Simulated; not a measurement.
Cost and result up the ladder for Ta(C5H4Me)2(SH)2 (C₁₂H₁₆S₂Ta) (31 atoms). Charge 0, multiplicity 2. Geometry: PBE-D4/def2-SVP.

```xyz
31

C     2.019    0.314    1.244
C     2.789   -0.689    2.043
C     2.104    0.532   -0.177
C     1.265    1.628   -0.520
C     0.634    2.090    0.680
C     1.095    1.286    1.760
C    -1.441   -0.111   -1.807
C    -0.777   -0.297   -3.138
C    -2.048   -1.148   -1.012
C    -2.645   -0.565    0.136
C    -2.397    0.839    0.106
C    -1.679    1.120   -1.107
S     0.886   -2.281   -0.466
S    -0.601   -1.472    2.350
Ta   -0.198   -0.161    0.272
H     2.173   -1.063    2.885
H     3.713   -0.230    2.454
H     3.069   -1.558    1.417
H     2.726   -0.046   -0.871
H     1.120    2.033   -1.528
H    -0.083    2.917    0.754
H     0.800    1.381    2.811
H    -0.119    0.558   -3.389
H    -1.532   -0.386   -3.949
H    -0.162   -1.220   -3.137
H    -2.028   -2.216   -1.251
H    -3.150   -1.114    0.938
H    -2.735    1.574    0.847
H    -1.385    2.116   -1.459
H     0.038   -3.195    0.094
H    -1.453   -0.637    3.020
```

The program on 2 threads of AMD EPYC 7R13 on a shared host and a share (18 GiB) of an NVIDIA H100 80GB HBM3. Times are rough, and most runs start from the orbitals of an earlier one. ωB97M-V/def2-TZVP serves as the yardstick here, not as an exact answer. Differences are given only for rows in sets of like size (and for xTB, whose basis is part of the method), since another set adds its own error. Binding counts from free atoms at the same level (C triplet, S triplet, Ta quartet, H doublet; other spins of the atoms weren't run), without zero-point energy or a counterpoise term.

In the def2 sets Ta takes a core potential; there is no spin–orbit coupling. Correlated methods freeze 22 core orbitals; core or outer-core shells of Ta are correlated, in sets that lack core-valence functions. Single mean-field runs in def2-TZVP are fitted with def2-universal-jkfit. No other spin state of charge 0 was run.

Correlated methods converge slowly with the basis.

| level | functions | wall time | binding energy per atom (eV) | difference from ωB97M-V/def2-TZVP (eV) |
| --- | --- | --- | --- | --- |
| PBE-D4/def2-SVP | 316 | 3.6 s | 4.84 | – |
| PBE0-D4/def2-SVP | 316 | 3.9 s | 4.76 | – |
| PBE0-D4/def2-TZVP | 582 | 4.8 s | 4.71 | 0.06 |
| PBE-D4/def2-TZVP (with forces) | 582 | 6.5 s | 4.79 | 0.14 |
| MP2/def2-TZVP | 582 | 7.5 s | 4.65 | 0.00 |
| r2SCAN-D4/def2-TZVP | 582 | 8 s | 4.68 | 0.02 |
| ωB97M-V/def2-TZVP | 582 | 11 s | 4.66 | 0.00 |
